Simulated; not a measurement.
Someone meant to run MP2/6-31G** on N$_{2}$O (SMILES N#[N+][O-]), singlet, geometry from GFN2-xTB.

Here is a job for the program.
Input:
```yaml
crystal:
  periodic: [false, false, false]
  atoms:
    - {symbol: N, position_ang: [-0.00000000, -0.00000000, -1.17224503]}
    - {symbol: N, position_ang: [-0.00000000, -0.00000000, -0.06654726]}
    - {symbol: O, position_ang: [0.00000000, 0.00000000, 1.08394325]}
basis:
  gaussian:
    orbitals: 6-31G__.json
total_charge: 1
correlation: {method: mp2}
```
The basis file holds 6-31G** in the JSON format of the Basis Set Exchange.

The log (banner, timings and long lists left out):

```
Functional definition: HF
401 factors; integrals over basis functions are off by at most 7.2e-4 eV
mean field evaluation 1: about -4984.7370 eV, gradient 2.3e1 eV
mean field evaluation 2: about -4984.7406 eV, gradient 2.3e1 eV
mean field evaluation 4: about -4986.0165 eV, gradient 5.0e0 eV
mean field evaluation 8: about -4986.3546 eV, gradient 2.3e-1 eV
mean field evaluation 16: about -4985.7060 eV, gradient 6.2e0 eV
mean field evaluation 32: about -4982.2065 eV, gradient 1.5e-3 eV
mean field -4986.35501062 eV, -183.2451667673 hartree, gradient 7.5e-6 eV, S^2 0.750000; 4 other end points of the search recorded, 0 dependent functions left out
mean field evaluation 64: about -4986.8313 eV, gradient 2.5e0 eV
3 core orbitals not correlated
reference -4986.35501062 eV, -183.2451667673 hartree; 8, 7 occupied and 34, 35 virtual orbitals, 401 factors
second order -12.43124238 eV of doubles, -0.16116594 eV of singles
Total energy: -4998.94741893 eV, -183.7079292374 hartree
```

**Question.** Find the mistake and give the fix.

**Answer.** The charge was typed as 1. The run ends without an error, but with the wrong result: -183.70793 Eh against -184.19185 Eh for the correct input (303.7 kcal/mol). Signs: <S^2> 0.75 in place of 0.00. Mend: total_charge 0.
```diff
     orbitals: 6-31G__.json
-total_charge: 1
+magnetization: {spin_polarized: false}
 correlation: {method: mp2}
```
